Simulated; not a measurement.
All-electron atom: Mc I in [Rn] 5f14 6d10 7s1 7p3 6f1 (a chosen configuration; the ground configuration is not known).

Calculated with a radial shooting solver on a logarithmic mesh with Libxc functionals: Dirac Kohn-Sham, PBEsol, spin-unpolarised, spherical densities, point nucleus; open shells are shared between the two j in proportion to 2j + 1.

Energy parts (eV):
part                       energy
total                 -1393505.61
kinetic                2130521.88
electron-nucleus      -3992755.64
Hartree                 488749.81
exchange-correlation    -20021.66

Orbitals (lengths in bohr, moments of r in powers of bohr):
1s1/2: occ. 2; eigenvalue (eV) -208143.2; <r^4> 5.052e-08; small-component weight 2.25e-01
2s1/2: occ. 2; eigenvalue (eV) -42911.98; <r^4> 5.938e-06; small-component weight 5.60e-02
2p1/2: occ. 2; eigenvalue (eV) -41552.25; <r^4> 3.093e-06; small-component weight 5.61e-02
2p3/2: occ. 4; eigenvalue (eV) -28799.60; <r^4> 0.00001040; small-component weight 4.11e-02
3s1/2: occ. 2; eigenvalue (eV) -11567.44; <r^4> 0.0002176; small-component weight 1.96e-02
3p1/2: occ. 2; eigenvalue (eV) -10976.81; <r^4> 0.0001765; small-component weight 1.96e-02
3p3/2: occ. 4; eigenvalue (eV) -7874.558; <r^4> 0.0004221; small-component weight 1.51e-02
3d3/2: occ. 4; eigenvalue (eV) -7077.225; <r^4> 0.0002522; small-component weight 1.50e-02
3d5/2: occ. 6; eigenvalue (eV) -6571.973; <r^4> 0.0003117; small-component weight 1.41e-02
4s1/2: occ. 2; eigenvalue (eV) -3357.663; <r^4> 0.004091; small-component weight 7.69e-03
4p1/2: occ. 2; eigenvalue (eV) -3081.171; <r^4> 0.003961; small-component weight 7.56e-03
4p3/2: occ. 4; eigenvalue (eV) -2189.105; <r^4> 0.008339; small-component weight 5.84e-03
4d3/2: occ. 4; eigenvalue (eV) -1798.978; <r^4> 0.007811; small-component weight 5.61e-03
4d5/2: occ. 6; eigenvalue (eV) -1661.017; <r^4> 0.009274; small-component weight 5.27e-03
4f5/2: occ. 6; eigenvalue (eV) -1149.988; <r^4> 0.007417; small-component weight 4.92e-03
4f7/2: occ. 8; eigenvalue (eV) -1109.036; <r^4> 0.008030; small-component weight 4.78e-03
5s1/2: occ. 2; eigenvalue (eV) -904.9190; <r^4> 0.05811; small-component weight 2.96e-03
5p1/2: occ. 2; eigenvalue (eV) -782.7289; <r^4> 0.06354; small-component weight 2.83e-03
5p3/2: occ. 4; eigenvalue (eV) -521.9146; <r^4> 0.1318; small-component weight 2.13e-03
5d3/2: occ. 4; eigenvalue (eV) -355.7359; <r^4> 0.1698; small-component weight 1.88e-03
5d5/2: occ. 6; eigenvalue (eV) -319.9886; <r^4> 0.2029; small-component weight 1.75e-03
6s1/2: occ. 2; eigenvalue (eV) -185.2927; <r^4> 0.9392; small-component weight 9.25e-04
6p1/2: occ. 2; eigenvalue (eV) -140.3005; <r^4> 1.228; small-component weight 8.19e-04
5f5/2: occ. 6; eigenvalue (eV) -122.2185; <r^4> 0.3896; small-component weight 1.32e-03
5f7/2: occ. 8; eigenvalue (eV) -114.2902; <r^4> 0.4288; small-component weight 1.27e-03
6p3/2: occ. 4; eigenvalue (eV) -82.0972; <r^4> 2.981; small-component weight 5.42e-04
6d3/2: occ. 4; eigenvalue (eV) -32.0660; <r^4> 7.998; small-component weight 3.49e-04
6d5/2: occ. 6; eigenvalue (eV) -27.0352; <r^4> 10.58; small-component weight 3.06e-04
7s1/2: occ. 1; eigenvalue (eV) -25.6763; <r^4> 29.35; small-component weight 1.77e-04
7p1/2: occ. 1; eigenvalue (eV) -15.1550; <r^4> 60.02; small-component weight 1.23e-04
7p3/2: occ. 2; eigenvalue (eV) -8.5638; <r^4> 188.3; small-component weight 6.68e-05
7d3/2: occ. 0; eigenvalue (eV) -1.7614; <r^4> 3705; small-component weight 1.69e-05
7d5/2: occ. 0; eigenvalue (eV) -1.5885; <r^4> 5347; small-component weight 1.43e-05
6f5/2: occ. 0.428571; eigenvalue (eV) -0.4226; <r^4> 138100; small-component weight 9.67e-07
6f7/2: occ. 0.571429; eigenvalue (eV) -0.4225; <r^4> 138200; small-component weight 9.63e-07

The highest occupied level is 6f7/2 at -0.422 eV. The configuration is held as typed, so some empty levels lie below it. Summed over all electrons, <r^2> = 398.7 bohr^2, which gives a Langevin (diamagnetic) susceptibility term of -316 x 10^-6 cm^3/mol.

Cost: the run behind this took 0.35 s of wall time on one thread (processor not recorded).
